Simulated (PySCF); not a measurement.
CHNO2Zn2

The system: CHNO2Zn2, a small molecule; neutral, singlet. The structure, one conformer, was relaxed in the gas phase by PBE0-D3(BJ)/def2-SVP. No frequency run checks that it is a minimum.

SMILES: N#[C][Zn][O][Zn][OH]

```xyz
7

O    -0.614    3.283    1.415
Zn   -0.346    1.689    0.705
O    -0.128    0.172   -0.107
Zn    0.211   -1.366   -0.797
C     0.571   -3.054   -1.563
N     0.793   -4.089   -2.039
H    -0.456    3.330    2.363
```
(Å; atoms numbered from 1)

Shieldings: GIAO PBE0/pcSseg-2. Shifts are against computed references at the same level: C TMS (σ 184.1 ppm), H TMS (σ 31.24 ppm). Core levels by delta-SCF with SCAN, pcX-2 on the ionised atom and pcseg-1 elsewhere, spin-free X2C; from the vacuum level, for chosen atoms.

Q: Give the NMR and core-level values of the distinct atoms.

A: 
```csv
atoms,bonded to,σ (ppm),δ (ppm),core level (eV)
O1,1 Zn + 1 H,358.9,-,1s 537.81
Zn2,2 O,1598.7,-,-
O3,2 Zn,357.5,-,1s 536.79
Zn4,1 C + 1 O,1681.7,-,-
C5,1 N + 1 Zn,57.7,126.4,1s 291.57
N6,1 C,-103.8,-,1s 405.02
H7,1 O,31.37,-0.12,-
```

Values are those of this one static structure; atoms that internal rotation interchanges would show their mean in an NMR spectrum.

The core-hole states of C5, N6 are spin-contaminated (⟨S²⟩ 0.83, 0.83 against 0.75 for a pure doublet), so those values and differences from them are less sure.

Q: Which of O1, O3 holds its core electrons tightest, and by how much against the loosest?

A: O1 (bonded to 1 Zn + 1 H), by 1.02 eV over O3 (bonded to 2 Zn).

Q: By CAM-B3LYP/def2-SVPD (TDDFT singlets, Tamm-Dancoff triplets, ionisation by delta-SCF), where does absorption start, and what does vertical ionisation take?

A: The first singlet with intensity lies at 5.75 eV (f 0.037); what lies below it is dark. The lowest singlet lies at 5.43 eV (f 0.001), the strongest of the first 6 at 6.15 eV (f 0.088), the lowest triplet at 5.07 eV; vertical ionisation takes 10.70 eV.
